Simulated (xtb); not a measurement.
Cl2Ni, triplet, at a GFN2-xTB geometry (such geometries of metal compounds can be far from the true shape); GFN2-xTB with ALPB(water) (xtb).

Starting point, a job that works:

Input for xtb:
```
$ xtb mol.xyz --gfn 2 --chrg 0 --uhf 2 --alpb water --json

# file mol.xyz
3

Ni     0.00000000     0.00000000     0.00000000
Cl     0.00000000     0.00000000     1.93482584
Cl    -0.00000000    -0.00000000    -1.93482584
```

It converges to -13.89051 Eh.

Edit:
```diff
-Ni     0.00000000     0.00000000     0.00000000
+Ni    0,00000000    0.00000000    0.00000000
```

Task: What does the program do after this edit?

Result: A coordinate of atom 1 has a decimal comma. The program accepts it and gives the same energy as the correct input, -13.89051 Eh, so here the slip does no harm. This coordinate is exactly zero, though, so the run does not show that digits after a comma are read.

Edit:
```diff
-$ xtb mol.xyz --gfn 2 --chrg 0 --uhf 2 --alpb water --json
+$ xtb mol.xyz --gfn 2 --chrg 0 --uhf 2 --alpb water --solvent --json
```

Task: Predict the outcome of the edited job.

Result: An option is misspelt. The program ignores the option; the run is otherwise unchanged.

Edit:
```diff
-$ xtb mol.xyz --gfn 2 --chrg 0 --uhf 2 --alpb water --json
+$ xtb mol.xyz --gfn 3 --chrg 0 --uhf 2 --alpb water --json
```

Task: Predict the outcome of the edited job.

Result: --gfn 3 names no method. The program accepts it and gives the same energy as the correct input, -13.89051 Eh, so here the slip does no harm.

Edit:
```diff
-Ni     0.00000000     0.00000000     0.00000000
+Ni    0.00000000    0.00000000
```

Task: What does the program do after this edit?

Result: The z coordinate of atom 1 was lost. The program stops before any SCF cycle: `-1- Error: Could not parse coordinates from xyz file`.
